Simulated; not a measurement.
**CH3BF2Se: structure from calculated spectroscopic constants**

These gas-phase data were calculated for one isomer of CH3BF2Se at PBE0-D4/def2-SVP (harmonic, unscaled wavenumbers; equilibrium rotational constants with average atomic masses):

```
rotational constants            : 6.551, 1.499, 1.39 GHz
all wavenumbers above 1500 cm⁻¹ : 3205, 3125, 2455
```

Candidates:

(1) `C[Se]B(F)F`, a singlet
(2) `FB(F)C[SeH]`, a singlet

Which candidate do the data belong to?

Candidate (2). 2 modes lie between 2750 and 3290 cm⁻¹, one for each C–H bond, while (1) has 3.

The same quantities for all candidates:

|  | rotational constants (GHz) | wavenumbers above 1500 cm⁻¹ | E above the lowest, PBE0-D4/def2-SVP (kcal/mol) |
| --- | --- | --- | --- |
| (1) | 5.285, 2.31, 1.624 | 3220, 3214, 3091 | 0.0 |
| (2) | 6.551, 1.499, 1.39 | 3205, 3125, 2455 | 10.3 |

Harmonic stretches to hydrogen usually lie a few per cent above observed fundamentals. Each candidate is one conformer. Programs: an electronic-structure code.

Time and hardware: 4 timed runs behind this (inputs of 8 atoms) needed 20 to 72 s of wall time each, on 2 threads of Arm Neoverse V2. The hosts were shared with other jobs. The program was a development build.
